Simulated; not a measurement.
Values are calculated unless marked as measured or tabulated.
All-electron atom: Bk3+ in [Rn] 5f8 (the NIST ground configuration).

Level of theory: scalar-relativistic Kohn-Sham, PBE, spin-polarised, spherical densities, finite nucleus; open shells are filled with parallel spins first (spin-orbit coupling, left out, can overturn this in heavy ions); Fermi nuclear charge, rms radius 5.82 fm (estimated from 0.836 A^(1/3) + 0.57 fm) (a radial shooting solver on a logarithmic mesh with Libxc functionals).

Energy parts (eV):
part                       energy
total                  -872035.82
kinetic                1048715.04
electron-nucleus      -2226123.99
Hartree                 319499.41
exchange-correlation    -14126.29

Orbitals (lengths in bohr, moments of r in powers of bohr):
orbital	occ.	eigenvalue (eV)	<r^4>
1s up	1	-132087.2	1.471e-07
1s down	1	-132087.2	1.471e-07
2s up	1	-25236.09	0.00001960
2s down	1	-25236.07	0.00001960
2p up	3	-20569.68	0.00001887
2p down	3	-20569.66	0.00001887
3s up	1	-6501.059	0.0006891
3s down	1	-6500.296	0.0006890
3p up	3	-5221.324	0.0008569
3p down	3	-5220.517	0.0008568
3d up	5	-4197.546	0.0006667
3d down	5	-4196.913	0.0006665
4s up	1	-1727.870	0.01354
4s down	1	-1727.387	0.01354
4p up	3	-1310.530	0.01932
4p down	3	-1310.133	0.01931
4d up	5	-920.9721	0.02390
4d down	5	-920.5277	0.02386
4f up	7	-519.6968	0.02530
4f down	7	-518.9741	0.02521
5s up	1	-415.0472	0.2287
5s down	1	-412.6810	0.2266
5p up	3	-282.9840	0.3828
5p down	3	-279.9171	0.3790
5d up	5	-152.1114	0.7473
5d down	5	-148.4635	0.7434
5f up	7	-33.2504	5.001
5f down	1	-29.6628	5.926
6s up	1	-83.5844	5.209
6s down	1	-80.2567	5.442
6p up	3	-51.5471	12.47
6p down	3	-49.1361	13.43

The highest occupied level is 5f down at -29.663 eV. The density falls to 0.001 e/bohr^3 at r = 3.40 bohr. The electron density at the nucleus is 1.055e+07 e/bohr^3 (large components only). The spin density at the nucleus is -18.79 e/bohr^3 (1s 0.05, 2s -3.10, 3s -23.49, 4s 22.44, 5s -85.22, 6s 70.52). Spin moment in Bohr magnetons: 6. Summed over all electrons, <r^2> = 49.66 bohr^2, which gives a Langevin (diamagnetic) susceptibility term of -39.3 x 10^-6 cm^3/mol.

The run behind this needed 0.44 s of wall time on one thread (processor not recorded).
